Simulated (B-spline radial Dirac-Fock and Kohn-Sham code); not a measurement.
Model: ΔSCF Dirac-Fock with Breit, self-energy and vacuum polarisation, finite nucleus, configuration average. Program: a B-spline atomic structure program. No correlation.

**Question.** An atom or ion in its tabulated ground configuration has these computed binding energies (the last is its least bound level). Which is it?

```
level  binding energy (eV)
   2s               4950.7
2p1/2               4659.7
2p3/2               4468.3
   3s               1586.7
3p1/2               1469.7
3p3/2               1430.4
   3d               1244.7
```

**Answer.** Cd²⁴⁺: Z = 48 with 24 electrons, [Ar] 3d6.

**Question.** An atom or ion in its tabulated ground configuration has these computed binding energies (the last is its least bound level). Which is it?

| level | binding energy (eV) |
| --- | --- |
| 1s | 183438.7 |
| 2s | 41740.6 |
| 2p3/2 | 31480.7 |
| 3p1/2 | 14740.8 |
| 3d3/2 | 11742.6 |
| 3d5/2 | 11323.7 |
| 4s | 7546.7 |

**Answer.** Mt⁸⁰⁺: Z = 109 with 29 electrons, [Ar] 3d10 4s1. The hydrogen-like estimate √(E/Ry) = 116.1 for the K level lies 7.1 above Z (screening lowers it, relativity raises it); the outermost level, at 7546.7 eV, fixes the charge.

**Question.** Identify the element and charge state from the binding energies below (tabulated ground configuration; the least bound level is included).

| level | binding energy (eV) |
| --- | --- |
| K | 48304.9 |
| L1 | 10396.5 |
| L3 | 9440.4 |
| M1 | 4091.6 |
| M2,3 | 3863.5 |

**Answer.** Pm⁴⁶⁺: Z = 61 with 15 electrons, [Ne] 3s2 3p3. The hydrogen-like estimate √(E/Ry) = 59.6 for the K level lies 1.4 below Z (screening lowers it, relativity raises it); the outermost level, at 3863.5 eV, fixes the charge.

**Question.** Identify the element and charge state from the binding energies below (tabulated ground configuration; the least bound level is included).

| level | binding energy (eV) |
| --- | --- |
| K | 34423.4 |
| L1 | 6413.7 |
| L3 | 5782.5 |
| M1 | 2146.4 |
| M2 | 2009.7 |
| M3 | 1945.8 |
| M4,5 | 1728.7 |

**Answer.** I²⁹⁺: Z = 53 with 24 electrons, [Ar] 3d6. The hydrogen-like estimate √(E/Ry) = 50.3 for the K level lies 2.7 below Z (screening lowers it, relativity raises it); the outermost level, at 1728.7 eV, fixes the charge.
